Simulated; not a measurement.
Reactions of C$_{2}$H$_{5}$BO (`BC1CO1`).

Calculated with an electronic-structure code (gas phase, PBE0-D4/def2-TZVP geometries, no zero-point term in ΔE). CBS: MP2 limit from def2 TZ/QZ plus the TZ coupled-cluster correction, frozen cores. This one scheme is used for every species. DFT in def2-TZVPP. For Ge outer-core shells are correlated without core-valence functions, which leaves a few kJ/mol of doubt a bond. Scalar relativity is left out up to krypton. One conformer a species, not always the lowest. Close contacts that the SMILES don't draw, and that count in the energies: H···Al 1.99 Å in `B[NH][AlH][Cl]`.

```csv
reaction,ωB97X-V (kcal/mol),r2SCAN-D4 (kcal/mol),CCSD(T)/CBS(def2) (kcal/mol)
`BC1CO1` + `BO` → `BOC1CO1` + BH₃,16.8,19.1,18.6
`BC1CO1` + `[NH2][GeH3]` → `B[NH][GeH3]` + `C1CO1`,-32.2,-31.6,-32.4
`BC1CO1` + `CC(O)F` → `BOC(C)F` + `C1CO1`,-29.5,-28.7,-29.5
`BC1CO1` + `[NH2][AlH][Cl]` → `B[NH][AlH][Cl]` + `C1CO1`,-25.6,-26.5,-26.0
`BC1CO1` + `[SiH3]S` → `BS[SiH3]` + `C1CO1`,-18.8,-19.2,-19.3
`BC1CO1` + `C=C(F)[SiH3]` → `B/C=C(\F)[SiH3]` + `C1CO1`,-3.5,-3.8,-3.3
`BC1CO1` + `CN[SiH2]F` → `BN(C)[SiH2]F` + `C1CO1`,-29.1,-28.8,-29.8
```

Largest T1 diagnostic: 0.014, for `BS[SiH3]`.

Wall-clock times of runs on species here (4 to 12 atoms): PBE0-D4/def2-TZVPP single point (17 runs), 0.45 to 10 s each on 2 to 4 threads; PBE0-D4/def2-TZVP vibrational analysis (14 runs), 3.5 s to 3.9 min each on 2 threads. They ran on various AMD EPYC, Arm Neoverse and Intel Xeon processors (where recorded). Some hosts were shared, so the times are rough. The program was a development build.
